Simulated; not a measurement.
The numbers below are computed, except where a source is named.
Charge is removed step by step from the 7p down level of Ts, starting from [Rn] 5f14 6d10 7s2 7p(up 3, down 2). Code: a radial shooting solver on a logarithmic mesh with Libxc functionals. Model: scalar-relativistic Kohn-Sham, BLYP, spin-polarised, spherical densities, finite nucleus; Fermi nuclear charge, rms radius 6.13 fm (estimated from 0.836 A^(1/3) + 0.57 fm).

| removed (e) | E - E(0) (eV) | eigenvalue (eV) | E minus straight line (eV) |
|---|---|---|---|
| 0 | 0.000 | -5.776 | 0.000 |
| 0.1 | 0.610 | -6.430 | -0.306 |
| 0.2 | 1.285 | -7.094 | -0.547 |
| 0.3 | 2.028 | -7.766 | -0.721 |
| 0.4 | 2.838 | -8.447 | -0.827 |
| 0.5 | 3.716 | -9.136 | -0.865 |
| 0.6 | 4.664 | -9.834 | -0.834 |
| 0.7 | 5.682 | -10.538 | -0.732 |
| 0.8 | 6.770 | -11.250 | -0.560 |
| 0.9 | 7.930 | -11.970 | -0.316 |
| 1 | 9.162 | -12.696 | 0.000 |

Removing the whole electron costs 9.162 eV by Delta-SCF, against 5.776 eV from minus the eigenvalue at the starting occupation. Slater's transition state (half an electron removed) gives 9.136 eV. Integrating minus the eigenvalue over the occupation (Janak's theorem) gives 9.170 eV. In this scalar-relativistic scheme the density is built from large components alone, so the theorem holds only approximately. The mean slope of the eigenvalue, de/dn, is 6.92 eV per electron.

Time and hardware: 11 timed runs behind this needed 0.38 to 0.75 s of wall time each (median 0.44 s), on one thread (processor not recorded).
